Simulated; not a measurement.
The same ligand exchange along the group B, Al, In.

Computed with an electronic-structure code on PBE0-D4/def2-TZVP structures; ΔE is electronic, products minus reactants. CBS: MP2 limit from def2 TZ/QZ plus the TZ coupled-cluster correction, frozen cores. This one scheme is used for every species. Functionals use def2-TZVPP. B3LYP here is the variant with VWN-RPA as its local correlation; programs differ in this. Elements past krypton have def2 core potentials. For In outer-core shells are correlated without core-valence functions, which leaves a few kJ/mol of doubt a bond. One conformer a species, not always the lowest.

```tsv
reaction	PBE0-D4 (kJ/mol)	B3LYP-D4 (kJ/mol)	ωB97X-V (kJ/mol)
`COBCl` + NH₃ → `NBCl` + CH₃OH	6	10	10
`C[O][AlH][Cl]` + NH₃ → `[NH2][AlH][Cl]` + CH₃OH	40	45	43
`C[O][InH][Cl]` + NH₃ → `[NH2][InH][Cl]` + CH₃OH	14	19	16
```

(1) Give the CCSD(T)/CBS values in the same order. (Estimate.)

Largest T1 diagnostic: 0.016, for `C[O][InH][Cl]`.

Results:

(1) The program gave: 11, 43, 17 kJ/mol.

Wall-clock times of runs on species here (4 to 8 atoms): PBE0-D4/def2-TZVPP single point (8 runs), 0.46 to 4.5 s each; PBE0-D4/def2-TZVP vibrational analysis (8 runs), 7.5 s to 2.7 min each. They ran on 2 to 4 threads of AMD EPYC 7R13 (where recorded). Some hosts were shared with other jobs. The program was a development build.
